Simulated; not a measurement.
`BC[SiH2]S` + `OCS` → `OCS[SiH2]S` + `BC`  (ligand exchange at the Si–C bond)

Computed with an electronic-structure code on PBE0-D4/def2-TZVP structures; ΔE is electronic, products minus reactants. CBS: MP2 limit from def2 TZ/QZ plus the TZ coupled-cluster correction, frozen cores. This one scheme is used for every species. Functionals use def2-TZVPP. One conformer a species, not always the lowest.

```csv
species,B2PLYP energy (Eh)
`BC[SiH2]S`,-754.59278
`OCS`,-513.76055
`OCS[SiH2]S`,-1202.48467
`BC`,-65.89084
```

**Question.** Work out ΔE.

**Answer.** ΔE = (-1202.48467) + (-65.89084) − (-754.59278) − (-513.76055) = -0.02218 Eh = -13.9 kcal/mol. CCSD(T)/CBS gives -14.1 kcal/mol.

Largest T1 diagnostic among the species: 0.012.

The D4 term adds −1.7 kcal/mol with B3LYP and −0.9 kcal/mol with PBE0; it sums over pairs of atoms, weighted by their polarisabilities, and B3LYP, whose exchange is more repulsive, gets the larger term. In def2-TZVPP, CCSD(T) changes the Hartree–Fock value by −1.4 kcal/mol (the triples alone add −0.8 kcal/mol) and MP2 changes it by −2.4 kcal/mol.

B3LYP here is the variant with VWN-RPA as its local correlation; programs differ in this.

Wall-clock times of runs on species here (7 to 11 atoms): PBE0-D4/def2-TZVPP single point (4 runs), 1.2 to 4.7 s each; CCSD(T)/def2-TZVPP single point (4 runs), 7 s to 8.1 min each. They ran on 2 to 4 threads of Arm Neoverse V1 or Intel Xeon Platinum 8488C (where recorded). Some hosts were shared, and the program was a development build.
